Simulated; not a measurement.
The numbers below are computed, except where a source is named.
Species: Fr LXVI. Configuration: [Ar] 3d4. Level of theory: scalar-relativistic Kohn-Sham, BLYP, spin-polarised, spherical densities, finite nucleus; open shells are filled with parallel spins first (spin-orbit coupling, left out, can overturn this in heavy ions); Fermi nuclear charge, rms radius 5.6951 fm (a radial shooting solver on a logarithmic mesh with Libxc functionals).

Normalised radial functions P(r) = r R(r), r in bohr:

r         3d down
0.001227   0.0002
0.00169    0.0004
0.002346   0.0009
0.00323    0.0020
0.004449   0.0046
0.006176   0.0110
0.008505   0.0254
0.01171    0.0574
0.01626    0.1289
0.02239    0.2725
0.03083    0.5444
0.0428     1.0191
0.05895    1.6825
0.08118    2.3959
0.1127     2.7980
0.1552     2.4755
0.2137     1.5138
0.2967     0.5403
0.4086     0.0976

3d down (empty): eigenvalue -7316.9 eV, 0 radial nodes, <r> = 0.138 bohr, 90 % of the charge inside 0.211 bohr.

Time and hardware: the run behind this took 0.13 s of wall time on one thread (processor not recorded).
